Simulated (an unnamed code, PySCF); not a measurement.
Reaction 6 R1 → 6 P1 + P2, each structure at its B3LYP-D3(BJ)/def2-SVP stationary point, reached from a drawn start (curvature not checked).
P1: H2 (SMILES [H][H]), charge 0, multiplicity 1.
R1: SiH4 (SMILES [SiH4]), charge 0, multiplicity 1.
P2, H12Si6 (SMILES [SiH2]1[SiH2][SiH2][SiH2][SiH2][SiH2]1) (charge 0, multiplicity 1, Z-matrix in Å and degrees):
```
Si
H 1 1.4947
H 1 1.4952 2 108.44
Si 1 2.3535 2 110.85 3 -119.45
H 4 1.4947 1 110.85 2 54.25
H 4 1.4952 5 108.44 1 119.45
Si 4 2.3535 5 110.85 6 119.46
H 7 1.4947 4 110.85 5 -54.26
H 7 1.4952 8 108.44 4 -119.45
Si 1 2.3535 2 110.85 3 119.45
H 10 1.4947 1 110.85 2 -54.24
H 10 1.4952 11 108.44 1 -119.45
Si 10 2.3535 11 110.85 12 -119.45
H 13 1.4947 10 110.85 11 54.26
H 13 1.4952 14 108.44 10 119.46
Si 13 2.3535 14 110.85 15 119.45
H 16 1.4947 13 110.85 14 -54.26
H 16 1.4952 17 108.44 7 119.45
```

P less R. No zero-point or thermal terms.

Cores are frozen in the correlated methods.

Codes used: unnamed code (Gaussian basis) for Hartree–Fock, density functionals and correlated methods; PySCF for the D3/D4 terms. Each number belongs to the level named beside it.

Problem. What is the computed reaction energy (B3LYP-D3(BJ)/def2-TZVPP)?

Solution. 18.6 kcal/mol

Problem. What is the computed reaction energy (CCSD(T)/cc-pV(T+d)Z)?

Solution. 21.1 kcal/mol

Problem. Give the reaction energy at the level SCS-MP2/cc-pV(T+d)Z.

Solution. 30.6 kcal/mol

The unnamed code is an electronic-structure program.
